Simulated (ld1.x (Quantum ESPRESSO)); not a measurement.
# Pseudopotential generation for Cr (Z = 24): PAW, PBE, fully relativistic.

Input for ld1.x (Quantum ESPRESSO) 7.5:

```
&input
   title='Cr', zed=24., rel=2, dft='PBE', iswitch=3,
   config='[Ar] 3d5 4s0.5 4p0', rel_dist='average',
   nld=5, rlderiv=1.65, eminld=-8.0, emaxld=5.0, deld=0.04
 /
 &inputp
   pseudotype=3, lpaw=.true., tm=.true., lloc=-1, rcloc=0.40,
   nlcc=.true., new_core_ps=.true.,
   which_augfun='BESSEL', rmatch_augfun=0.25,
   file_pseudopw='Cr.UPF', file_wfcaegen='ae.wfc', file_wfcncgen='nc.wfc', file_beta='beta', file_chi='chi', file_wfcusgen='us.wfc'
 /
6
3S  1  0   2.00   0.00  0.30  0.40  0.0
4S  2  0   0.50   0.00  0.30  0.40  0.0
3P  2  1   6.00   0.00  1.35  1.50  0.0
4P  3  1   0.00   0.00  1.35  1.50  0.0
3D  3  2   5.00   0.00  1.10  1.25  0.0
3D  3  2   0.00   1.20  1.10  1.25  0.0
 &test
   configts(1)='3s2 3p6 3d5 4s0.5 4p0'
 /
```

Command:

```bash
ld1.x < Cr.in > Cr.out
```

Output (shortened: banner, matrices, multipoles, cross overlaps and the repeated all-electron block are left out):

```
[... start of the log left out ...]
      Integrated core pseudo-charge :   6.71

     Fully relativistic calculation: |psi|^2

     Wfc 3S LC norm =  0.99972103 SC norm =  0.00027782 missing  0.00000115
     Speed at rcutus      1.224 a.u.,  v/c =  0.008932,  (v/c)^2 =  0.00007978

     Wfc 4S LC norm =  0.99997441 SC norm =  0.00002266 missing  0.00000293
     Speed at rcutus      0.437 a.u.,  v/c =  0.003191,  (v/c)^2 =  0.00001019

     Wfc 3P LC norm =  0.99975795 SC norm =  0.00024148 missing  0.00000056
     Speed at rcutus      0.412 a.u.,  v/c =  0.003009,  (v/c)^2 = -0.00000905

     Wfc 3P LC norm =  0.99976159 SC norm =  0.00023561 missing  0.00000280
     Speed at rcutus      0.389 a.u.,  v/c =  0.002838,  (v/c)^2 = -0.00000806

     Wfc 4P LC norm =  0.99998621 SC norm =  0.00001130 missing  0.00000249
     Speed at rcutus      0.198 a.u.,  v/c =  0.001448,  (v/c)^2 =  0.00000210

     Wfc 4P LC norm =  0.99998640 SC norm =  0.00000965 missing  0.00000395
     Speed at rcutus      0.187 a.u.,  v/c =  0.001364,  (v/c)^2 =  0.00000186

     Wfc 3D LC norm =  0.99987257 SC norm =  0.00012714 missing  0.00000029
     Speed at rcutus      1.467 a.u.,  v/c =  0.010703,  (v/c)^2 =  0.00011455

     Wfc 3D LC norm =  0.99987362 SC norm =  0.00011618 missing  0.00001020
     Speed at rcutus      1.466 a.u.,  v/c =  0.010700,  (v/c)^2 =  0.00011450
      Wfc-us  3S rcutus= 0.395  Estimated cut-off energy=   597.87 Ry
      l=   0 integral=    0.000011607 r(ikk)     0.447958883

 %%%%%%%%%%%%%%%%%%%%%%%%%%%%%%%%%%%%%%%%%%%%%%%%%%%%%%%%%%%%%%%%%%%%%%%%%%%%%%
     Error in routine compute_chi (1):
     chi too large beyond r_c
 %%%%%%%%%%%%%%%%%%%%%%%%%%%%%%%%%%%%%%%%%%%%%%%%%%%%%%%%%%%%%%%%%%%%%%%%%%%%%%

     stopping ...
```

The run stopped because the function χ = (ε − T − V_loc)φ does not vanish beyond the cutoff radius.

The run took about 0.18 s on one core of a shared server CPU.
